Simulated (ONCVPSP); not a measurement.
## Scattering properties, ONCV potential for H (Z = 1)

- Element: H (Z = 1)
- Generator: ONCVPSP 4.0.1
- Type: optimised norm-conserving Vanderbilt (ONCV)
- Functional: PBE
- Relativity: scalar-relativistic
- Frozen core: none
- Valence charge: 1
- Reference configuration: 1s1
- Partial waves: 1s: rc 1.30 bohr, ncon 4, nbas 8, qcut 6.2 1/bohr, 2 projectors, debl 2.1 Ha; p scattering state at 0.05 Ha: rc 1.30 bohr, ncon 3, nbas 7, qcut 7.3 1/bohr, local
- Local potential: the p channel
- Core correction: none

The phase is arctan(r·R′/R) of the radial function R(r), unwrapped; energies in Ha, scanned from -2 to 5 Ha. A pole is an energy at which the radial function vanishes at the test radius. The pseudo phase is shifted by a multiple of π to meet the all-electron one at the reference energy, and phase errors are pseudo minus all-electron; the curves can meet again beyond the range given. Levels narrower than the energy grid can be missing from the lists of poles.

```
channel  radius (bohr)  reference energy (Ha)  poles, all-electron  poles, pseudo  unbroken range about the reference energy with phases within 0.05 rad  phase error 1 Ha above the reference energy (rad)
      s           1.32                  -0.24                 1.13           1.13                                                        the whole range                                             +0.000
      p           1.32                   0.05                 4.66           4.69                                                        the whole range                                             +0.001
```

Phases in the p channel:

| E (Ha) | all-electron | pseudo |
| --- | --- | --- |
| -1.98 | 1.073 | 1.073 |
| -1.80 | 1.048 | 1.048 |
| -1.62 | 1.020 | 1.020 |
| -1.44 | 0.988 | 0.988 |
| -1.26 | 0.952 | 0.952 |
| -1.08 | 0.910 | 0.910 |
| -0.90 | 0.862 | 0.862 |
| -0.72 | 0.805 | 0.805 |
| -0.54 | 0.738 | 0.738 |
| -0.36 | 0.658 | 0.658 |
| -0.18 | 0.563 | 0.563 |
| 0.00 | 0.449 | 0.449 |
| 0.18 | 0.315 | 0.315 |
| 0.36 | 0.160 | 0.160 |
| 0.54 | -0.012 | -0.012 |
| 0.72 | -0.193 | -0.193 |
| 0.90 | -0.373 | -0.372 |
| 1.08 | -0.540 | -0.539 |
| 1.26 | -0.689 | -0.688 |
| 1.44 | -0.817 | -0.816 |
| 1.62 | -0.925 | -0.924 |
| 1.80 | -1.017 | -1.015 |
| 1.98 | -1.093 | -1.092 |
| 2.16 | -1.158 | -1.157 |
| 2.34 | -1.214 | -1.212 |
| 2.52 | -1.262 | -1.260 |
| 2.70 | -1.304 | -1.302 |
| 2.88 | -1.340 | -1.339 |
| 3.06 | -1.373 | -1.371 |
| 3.24 | -1.403 | -1.401 |
| 3.42 | -1.429 | -1.427 |
| 3.60 | -1.454 | -1.452 |
| 3.78 | -1.476 | -1.474 |
| 3.96 | -1.498 | -1.495 |
| 4.14 | -1.518 | -1.515 |
| 4.32 | -1.537 | -1.534 |
| 4.50 | -1.555 | -1.552 |
| 4.68 | -1.573 | -1.570 |
| 4.86 | -1.591 | -1.587 |

The ONCVPSP run behind this took 1.2 s (wall time) on one thread (processor not recorded).
